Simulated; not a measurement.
The numbers below are computed, except where a source is named.
Species: No+. Configuration: [Xe] 4f14 5d10 5f14 6p6 7s1 6f2 (not the ground configuration). Code: a radial shooting solver on a logarithmic mesh with Libxc functionals. Model: scalar-relativistic Kohn-Sham, PW91, spin-polarised, spherical densities, finite nucleus; open shells are filled with parallel spins first (spin-orbit coupling, left out, can overturn this in heavy ions); Fermi nuclear charge, rms radius 5.9 fm (estimated from 0.836 A^(1/3) + 0.57 fm).

Local quantities along the radius. ELF = 1/(1 + alpha^2) is the electron localisation function; alpha = (tau - tau_W)/tau_unif compares the Pauli kinetic energy density with that of the uniform gas (summed over spins); 4 pi r^2 rho is in e/bohr. tau is taken from the large components.

r (bohr),ELF,alpha,4 pi r^2 rho
0.000815,1.000,0.01720,30.58
0.001141,1.000,0.02118,45.00
0.001596,0.999,0.02745,64.30
0.002233,0.999,0.03809,88.28
0.00315,0.997,0.05848,115.4
0.004408,0.990,0.1001,139.2
0.006169,0.962,0.1977,152.4
0.008632,0.833,0.4483,149.2
0.01208,0.497,1.005,135.8
0.0169,0.337,1.403,135.3
0.02365,0.543,0.9171,167.6
0.0331,0.745,0.5850,204.7
0.04632,0.611,0.7976,191.2
0.06481,0.349,1.366,164.0
0.09069,0.611,0.7982,195.7
0.1279,0.622,0.7794,180.4
0.179,0.330,1.425,132.1
0.2505,0.686,0.6765,153.2
0.3505,0.515,0.9702,94.46
0.4905,0.374,1.293,55.23
0.6864,0.650,0.7335,51.48
0.9605,0.430,1.150,27.96
1.344,0.412,1.196,13.45
1.881,0.312,1.486,4.777
2.632,0.141,2.468,1.245
3.713,0.070,3.658,0.5260
5.195,0.049,4.426,0.4091
7.27,0.044,4.657,0.2615
10.17,0.010,9.836,0.06050
14.24,0.001,42.39,0.004831

On this mesh the ELF has minima near r = 0.017, 0.065, 0.18, 0.41 bohr, which separate the shells, and maxima near 0.033 (0.75), 0.11 (0.70), 0.30 (0.70), 0.69 (0.65), 1.3 (0.41).

The run behind this took 0.4 s of wall time on one thread (processor not recorded).
